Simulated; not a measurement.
The numbers below are computed, except where a source is named.
All-electron atom: Np in [Rn] 5f4 6d1 7s1 7p1 (not the ground configuration).

Level of theory: scalar-relativistic Kohn-Sham, LDA (Slater exchange, Perdew-Wang correlation), spin-polarised, spherical densities, point nucleus; open shells are filled with parallel spins first (spin-orbit coupling, left out, can overturn this in heavy ions) (a radial shooting solver on a logarithmic mesh with Libxc functionals).

Energy parts (hartree):
| part | energy |
|---|---|
| total | -28753.0462 |
| kinetic | 34013.0040 |
| electron-nucleus | -72977.7630 |
| Hartree | 10678.8243 |
| exchange-correlation | -467.1114 |

Orbitals (lengths in bohr, moments of r in powers of bohr; <r^-3> diverges for s and p1/2):
orbital,occ.,eigenvalue (hartree),<r^2>,<r^-3>
1s up,1,-4378.423,0.0002535,-
1s down,1,-4378.423,0.0002535,-
2s up,1,-822.1500,0.003784,-
2s down,1,-822.1487,0.003784,-
2p up,3,-680.1790,0.003407,49750
2p down,3,-680.1777,0.003407,49750
3s up,1,-208.3725,0.02425,-
3s down,1,-208.3587,0.02425,-
3p up,3,-169.0986,0.02613,12120
3p down,3,-169.0843,0.02613,12120
3d up,5,-135.6810,0.02177,1333
3d down,5,-135.6693,0.02177,1333
4s up,1,-53.47836,0.1117,-
4s down,1,-53.46752,0.1117,-
4p up,3,-40.66070,0.1310,3206
4p down,3,-40.65062,0.1310,3205
4d up,5,-27.99660,0.1427,322.0
4d down,5,-27.98556,0.1427,322.0
4f up,7,-14.63616,0.1412,72.28
4f down,7,-14.62097,0.1411,72.30
5s up,1,-12.04285,0.4759,-
5s down,1,-11.99435,0.4746,-
5p up,3,-8.05114,0.6078,771.0
5p down,3,-7.98943,0.6055,775.5
5d up,5,-3.91855,0.8451,63.18
5d down,5,-3.84320,0.8413,63.69
5f up,4,-0.23824,2.430,6.225
5f down,0,-0.15548,2.521,6.175
6s up,1,-1.92199,2.292,-
6s down,1,-1.83804,2.306,-
6p up,3,-0.95997,3.547,125.1
6p down,3,-0.88580,3.582,122.7
6d up,1,-0.14583,10.95,4.222
6d down,0,-0.08547,12.40,3.906
7s up,1,-0.21257,16.44,-
7s down,0,-0.15565,18.08,-
7p up,1,-0.07829,33.91,9.886
7p down,0,-0.04045,47.69,6.460

The highest occupied level is 7p up at -2.130 eV. The configuration is held as typed, so some empty levels lie below it. Spin moment in Bohr magnetons: 7. The density falls to 0.001 e/bohr^3 at r = 5.46 bohr.

Run time: the calculation behind this needed 0.34 s on one thread (processor not recorded).
